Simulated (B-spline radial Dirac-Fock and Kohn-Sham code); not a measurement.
**M4 emission of Bh⁷⁺**

System: Bh⁷⁺ in the configuration [Rn] 5f14 (predicted ground configuration).

Input file task.json (cfg lists n, l and occupation; rrms is the nuclear radius in fm):

```json
{"items": [{
  "Z": 107,
  "q": 7,
  "cfg": [[1, 0, 2], [2, 0, 2], [2, 1, 6], [3, 0, 2], [3, 1, 6], [3, 2, 10], [4, 0, 2], [4, 1, 6], [4, 2, 10], [4, 3, 14], [5, 0, 2], [5, 1, 6], [5, 2, 10], [5, 3, 14], [6, 0, 2], [6, 1, 6]],
  "A": 270,
  "rrms": 5.9733,
  "do": ["binding", "quiet", "decay"],
  "holes": ["K", "L1", "L2", "L3", "M1", "M2", "M3", "M4", "M5", "N1", "N2", "N3", "N4", "N5", "N6", "N7"]
}]}
```

Launch: `python xray_run.py task.json out`

The computed values come from a B-spline atomic structure program: independent-particle radiative and Coulomb Auger rates from relativistic LDA hole-state orbitals, with Dirac-Fock energies.

```csv
line,multipole,energy (eV),rate (s⁻¹),share (%)
Mζ2 (M4-N2),E1,3486.3,3.02e+13,3.99
M4-N3,E1,4048.3,2.07e+12,0.274
Mβ (M4-N6),E1,4968.3,6.20e+14,82.1
M4-O2,E1,5263.2,7.71e+12,1.02
M4-O3,E1,5415.0,5.40e+11,0.0714
M4-P2,E1,5731.9,1.58e+12,0.209
M4-O6,E1,5757.6,9.29e+13,12.3
```

The listed lines hold 99.9 % of the radiative rate. The radiative width is 0.497 eV in the length form and 0.501 eV in the velocity form; the two differ because the transition energies are not eigenvalue differences of the potential that gave the orbitals.
